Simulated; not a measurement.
Computed order of ionisation of bismuth. At each step one electron was removed from each of the four highest sub-shells of the ion before, moves of one valence electron (up to charge 6) and the configuration listed by NIST were tried, and the lowest configuration was kept. All-electron calculation, scalar-relativistic Kohn-Sham, r2SCAN, spin-polarised, spherical densities, finite nucleus; meta-GGA in the generalised Kohn-Sham scheme; Fermi nuclear charge, rms radius of each element as measured or else 0.836 A^(1/3) + 0.57 fm. Program: a radial shooting solver on a logarithmic mesh with Libxc functionals. Open shells are filled with parallel spins first.

| species | lowest configuration found | NIST configuration | margin to the next tried (eV) | IE (eV) | NIST IE (eV) | kind |
|---|---|---|---|---|---|---|
| Bi | [Hg] 6p3 | same | 10.282 | 8.881 | 7.286 | exp. |
| Bi+ | [Hg] 6p2 | same | 8.019 | 15.995 | 16.703 | exp. |
| Bi2+ | [Hg] 6p1 | same | 9.452 | 23.412 | 25.571 | exp. |
| Bi3+ | [Hg] | same | 11.408 | 44.807 | 45.4 | exp. |
| Bi4+ | [Xe] 4f14 5d10 6s1 | same | 13.951 | 56.453 | 54.86 | exp. |
| Bi5+ | [Xe] 4f14 5d10 | same | 19.509 | 89.646 | 88 | semi-emp. |
| Bi6+ | [Xe] 4f14 5d9 | same | 22.498 | 106.94 | 103 | theory |
| Bi7+ | [Xe] 4f14 5d8 | same | 73.964 | 124.79 | 122 | theory |
| Bi8+ | [Xe] 4f14 5d7 | same | 75.317 | 143.11 | 143 | theory |
| Bi9+ | [Xe] 4f14 5d6 | same | 76.742 | 161.66 | 161 | theory |
| Bi10+ | [Xe] 4f14 5d5 | same | 78.353 | 188.58 | 183 | theory |
| Bi11+ | [Xe] 4f14 5d4 | same | 71.923 | 208.97 | 208 | theory |
| Bi12+ | [Xe] 4f14 5d3 | same | 74.397 | 229.76 | 229 | theory |
| Bi13+ | [Xe] 4f14 5d2 | same | 76.991 | 250.90 | 252 | theory |

Reference values: NIST Atomic Spectra Database (exp. = measured, semi-emp. = semi-empirical, theory = theoretical value adopted there). Open shells are spherical and high-spin; term and fine-structure splittings are not resolved. Spin-orbit splitting is averaged out at the scalar-relativistic level.

Beside tabulated values, note that scalar-relativistic runs lack spin-orbit coupling.

Cost: 15 timed runs behind this took 0.3 to 5.3 s of wall time each (median 0.31 s), on one thread (processor not recorded).
